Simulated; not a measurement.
`C[BH][GeH3]` + `CN[SiH2]F` → `C[N]([GeH3])[SiH2]F` + `BC` at 298.15 K and 1 bar (cleavage of the Ge–B bond).

Program: an electronic-structure code. Geometries: PBE0-D4/def2-TZVP. ΔE: electronic, gas phase. CCSD(T)/CBS is the MP2 limit (def2-TZVPP, def2-QZVPP) plus CCSD(T) − MP2 in def2-TZVPP, frozen cores. This one scheme is used for every species. For Ge outer-core shells are correlated without core-valence functions, which leaves a few kJ/mol of doubt a bond. Scalar relativity is left out up to krypton. One conformer a species, not always the lowest.

```tsv
species	CCSD(T)/CBS energy (Eh)	H − E (kJ/mol)	S (J/(mol·K))
`C[BH][GeH3]`	-2143.14307	205.1	327.2
`CN[SiH2]F`	-485.32263	214.9	317.2
`C[N]([GeH3])[SiH2]F`	-2562.63827	256.3	382.5
`BC`	-65.83255	158.6	247.5
```

H − E and S are ideal-gas, rigid-rotor, harmonic terms from PBE0-D4/def2-TZVP, for one conformer and one mirror image of each species. 1 Eh = 2625.50 kJ/mol, R = 8.31446 J/(mol·K).

Q: By hand: ΔE, ΔH, ΔS and ΔG.

A: ΔE = (-2562.63827) + (-65.83255) − (-2143.14307) − (-485.32263) = -0.00512 Eh = -13.4 kJ/mol. Δ(H − E) = 256.3 + 158.6 − 205.1 − 214.9 = -5.1, so ΔH = -18.5 kJ/mol. ΔS = 382.5 + 247.5 − 327.2 − 317.2 = -14.4 J/(mol·K). ΔG = -18.5 − 298.15 × (-14.4)/1000 = -14.2 kJ/mol.

Q: By hand: the equilibrium constant, and the temperature at which ΔG would vanish if ΔH and ΔS stayed fixed.

A: log₁₀ K = −ΔG/(RT ln 10) = 2.5. ΔG = 0 at ΔH/ΔS = 1285 K, though so small a ΔS makes that figure unsure.

The number of gas molecules stays the same, so ΔS is small and ΔH decides. A doubt of 5 kJ/mol in ΔE shifts log₁₀ K by 0.9 here. Other conformers and mirror images would add mixing entropy, several J/(mol·K) or more a flexible species. Modes under 60 cm⁻¹, often nearly free rotors, make the harmonic entropy too high. These are equilibria of isolated gas molecules and say nothing of rates. Largest T1 diagnostic: 0.012 (customary marks: 0.02 for closed shells, 0.045 for open ones).

Wall times of runs on species here (7 to 13 atoms): PBE0-D4/def2-TZVPP single point (4 runs), 1.3 to 11 s each on 2 threads, plus one NVIDIA H100 GPU for one of the runs; PBE0-D4/def2-TZVP vibrational analysis (4 runs), 38 s to 3.2 min each on 2 threads, plus one NVIDIA H100 GPU for one of the runs. The processor was AMD EPYC 7R13 (where recorded). Some hosts and some GPUs were shared, and the program was a development build.
